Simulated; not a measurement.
Reactions of `C[CH2][InH][OH]`.

Gas-phase electronic energies from the program, PBE0-D4/def2-TZVP geometries. CCSD(T)/CBS adds triple-zeta CCSD(T) − MP2 to the extrapolated MP2 energy (def2 sets, frozen cores). This one scheme is used for every species, atoms too. Functionals use def2-TZVPP. B3LYP here is the variant with VWN-RPA as its local correlation; programs differ in this. Open shells (•) are unrestricted, without spin–orbit coupling. Spin–orbit coupling would lower the free atoms: a little for F. def2 core potentials past Kr. For Br, In, Se outer-core shells are correlated without core-valence functions, so the limit isn't a true one: a few kJ/mol of doubt a bond, and 10 to 20 or more in all where bonds break to atoms. Scalar relativity is left out up to krypton. One conformer a species, not always the lowest.

| reaction | B3LYP-D4 (kJ/mol) | B2PLYP (kJ/mol) | HF/CBS(def2) (kJ/mol) |
| --- | --- | --- | --- |
| `C[CH2][InH][OH]` + CH₃NH₂ → `C[NH][InH][OH]` + `CC` | -40 | -41 | -45 |
| `C[CH2][InH][OH]` + HBr → `[OH][InH][Br]` + `CC` | -168 | -170 | -200 |
| `C[CH2][InH][OH]` + F• → `C[CH2][In][OH]`• + H–F | -301 | -296 | -187 |
| `C[CH2][InH][OH]` + `C[SeH]` → `CC[Se]C` + `[OH][InH2]` | 8 | 10 | 4 |
| `C[CH2][InH][OH]` + `[ZnH2]` → `C[CH2][ZnH]` + `[OH][InH2]` | 1 | 1 | 3 |

Problem. Give the CCSD(T)/CBS values in the same order. (Estimate.)

Solution. Computed: -40, -165, -297, 12, 4 kJ/mol.

Largest T1 diagnostic: 0.018, for `C[CH2][In][OH]`•.

Wall-clock times of runs on species here (2 to 12 atoms): PBE0-D4/def2-TZVPP single point (13 runs), 0.15 to 4.3 s each; B3LYP-D4/def2-TZVPP single point (13 runs), 0.25 to 6.5 s each; CCSD(T)/def2-TZVPP single point (11 runs), 0.25 s to 12 min each; PBE0-D4/def2-TZVP vibrational analysis (12 runs), 1.2 s to 2.8 min each. They ran on 2 to 4 threads of various AMD EPYC, Arm Neoverse and Intel Xeon processors (where recorded). Some hosts were shared, and the program was a development build.
